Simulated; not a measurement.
Species: the tungsten ion W2+. Configuration: [Xe] 4f14 5d4. Calculated with a radial shooting solver on a logarithmic mesh with Libxc functionals: Dirac Kohn-Sham, LDA (Slater exchange, Perdew-Wang correlation), spin-unpolarised, spherical densities, finite nucleus; open shells fill j = l - 1/2 first; Fermi nuclear charge, rms radius 5.3658 fm.

Radial electron density D(r) = 4 pi r^2 rho(r):

```
   r/bohr * D(r) (the largest magnitude, 134, reaches the edge; | marks zero)
 0.002247 |         *
 0.003046 |               *
 0.004128 |                     *
 0.005549 |                            *
 0.007521 |                                    *
  0.01011 |                                         *
   0.0137 |                                          *
  0.01842 |                                       *
  0.02497 |                                     *
  0.03384 |                                          *
   0.0455 |                                                   *
  0.06166 |                                                      *
   0.0829 |                                              *
   0.1124 |                                           *
   0.1523 |                                                  *
   0.2047 |                                         *
   0.2775 |                          *
    0.373 |                             *
   0.5056 |                          *
   0.6852 |             *
   0.9212 |       *
    1.248 |    *
    1.679 | *
    2.275 |*
    3.058 *
    4.145 *
    5.618 *
    7.553 *
```

D(r) has 4 maxima, at r = 0.0125, 0.0565, 0.157, 0.417 bohr, and minima at 0.0244, 0.102, 0.296 bohr, inside which lie 2.02, 11.14, 29.93 electrons.

Run time: the run behind this took 0.24 s of wall time on one thread of Arm Neoverse N1. The host was shared with other jobs.
